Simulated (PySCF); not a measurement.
In(H)3(SH2) (H5InS), SMILES S.[InH3] (of its parts, which are bonded in the computed structure), neutral, multiplicity 1.

Geometry: B3LYP-D3(BJ)/def2-TZVP. The def2 effective core potentials stand for the cores of In; spin–orbit coupling is left out.

Computed with HF/def2-TZVPD (PySCF).

Symmetry labels are those of the subgroup Cs that the program uses (full group Cs).

Computed valence orbital energies around the gap with their symmetry:
```csv
orbital,symmetry,energy (eV)
HOMO−7,A',-27.12
HOMO−6,A",-27.11
HOMO−5,A",-17.15
HOMO−4,A',-15.39
HOMO−3,A',-14.51
HOMO−2,A',-11.61
HOMO−1,A",-10.57
HOMO,A',-10.53
LUMO,A',0.80
LUMO+1,A',1.36
LUMO+2,A",1.78
LUMO+3,A',1.87
```
